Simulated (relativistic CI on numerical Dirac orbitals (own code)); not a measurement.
**Judd-Ofelt analysis for Bk³⁺**

Method of calculation: Dirac-Coulomb-Breit CI, KLI orbitals optimised for each configuration, QED by a radiative potential, unscaled Slater integrals (own radial code, finite nucleus).

Configuration 5f⁸ alone, in intermediate coupling. Take Ω₂ = 5.47, Ω₄ = 5.25, Ω₆ = 5.05 (10⁻²⁰ cm²) and refractive index n = 1.94 as given. A_ED = 64π⁴e²ν³ n(n² + 2)²/[27h(2J + 1)] Σ Ω_λ |U^λ|², in Gaussian units with ν in cm⁻¹, and A_MD is n³ times the free-ion magnetic-dipole rate; a dash marks a rate that is forbidden or under 2 % of the level's free-ion decay.

Emitting level ⁵D4 at 17481 cm⁻¹ (radiative decay alone: multiphonon quenching in a host is left out, and the level can lie too high or too low):

| To | ν (cm⁻¹) | U² squared | U⁴ squared | U⁶ squared | Free-ion A(M1) (s⁻¹) |
| --- | --- | --- | --- | --- | --- |
| ⁷F6 | 17481 | 0.0003 | 0.0235 | 0.0359 | - |
| ⁷F5 | 12961 | 0.1395 | 0.0056 | 0.0476 | 44.3 |
| ⁷F4 | 12406 | 0.0002 | 0.0062 | 0.0106 | - |
| ⁷F3 | 9958 | 0.0445 | 0.0094 | 0.0113 | 8.39 |
| ⁷F2 | 9071 | 0.0091 | 0.0027 | 0.0015 | - |
| ⁷F1 | 7945 | 0.0000 | 0.0292 | 0.0000 | - |
| ⁷F0 | 7599 | 0.0000 | 0.0176 | 0.0000 | - |

Question: Give the rates, branching ratios and the radiative lifetime.

Answer: The rates are:

```csv
To,λ (nm),A_ED (s⁻¹),A_MD (s⁻¹),β (%)
⁷F6,572,943,0,31.3
⁷F5,772,1290,324,53.7
⁷F4,806,95.8,0,3.2
⁷F3,1004,199,61.2,8.6
⁷F2,1102,30.7,0,1.0
⁷F1,1259,44.2,0,1.5
⁷F0,1316,23.3,0,0.8
```

τ_rad = 3.32e-04 s. Computed level positions enter as ν³, so measured ones would change the rates. For the strongest line (772 nm) and an assumed effective width Δλ = 18 nm (300 cm⁻¹), the Füchtbauer-Ladenburg formula σ = λ⁴A/(8πcn²Δλ) gives a peak emission cross-section of 1.1 × 10⁻²⁰ cm².

The run behind this took 0.74 s on one thread (processor not recorded).
